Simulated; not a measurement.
Trend from Tl to U: ionisation energy by Delta-SCF between NIST ground configurations, and size. Method: scalar-relativistic Kohn-Sham, PBE, spin-polarised, spherical densities, point nucleus; open shells are filled with parallel spins first (spin-orbit coupling, left out, can overturn this in heavy ions); computed with a radial shooting solver on a logarithmic mesh with Libxc functionals.

species     configuration  configuration of the ion  IE (eV)  NIST (eV)       kind  -e(HOMO) (eV)  outermost  <r> outermost (bohr)
Tl               [Hg] 6p1                      [Hg]    5.317      6.108       exp.     2.614 (6p)         6p                  3.81
Pb               [Hg] 6p2                  [Hg] 6p1    6.986      7.417       exp.     3.938 (6p)         6p                  3.33
Bi               [Hg] 6p3                  [Hg] 6p2    8.531      7.286       exp.     5.179 (6p)         6p                  3.02
Po               [Hg] 6p4                  [Hg] 6p3    8.217      8.418       exp.     4.919 (6p)         6p                  2.86
At               [Hg] 6p5                  [Hg] 6p4    9.948      9.318       exp.     6.352 (6p)         6p                  2.65
Rn                   [Rn]                  [Hg] 6p5   11.585     10.749       exp.     7.715 (6p)         6p                  2.48
Fr               [Rn] 7s1                      [Rn]    4.153      4.073       exp.     2.356 (7s)         7s                  5.45
Ra               [Rn] 7s2                  [Rn] 7s1    5.294      5.278       exp.     3.282 (7s)         7s                  4.74
Ac           [Rn] 6d1 7s2                  [Rn] 7s2    5.233      5.380       exp.     2.441 (6d)         7s                  4.38
Th           [Rn] 6d2 7s2              [Rn] 6d1 7s2    6.523      6.307       exp.     3.452 (6d)         7s                  4.15
Pa       [Rn] 5f2 6d1 7s2              [Rn] 5f2 7s2    5.652        5.9  semi-emp.     2.683 (6d)         7s                  4.22
U        [Rn] 5f3 6d1 7s2              [Rn] 5f3 7s2    5.719      6.194       exp.     2.681 (6d)         7s                  4.17

Reference values: NIST Atomic Spectra Database (exp. = measured, semi-emp. = semi-empirical, theory = theoretical value adopted there). Open shells are spherical and high-spin; term and fine-structure splittings are not resolved. Spin-orbit splitting is averaged out at the scalar-relativistic level.

Cost: 24 timed runs behind this needed 0.3 to 0.37 s of wall time each (median 0.32 s), on one thread (processor not recorded).
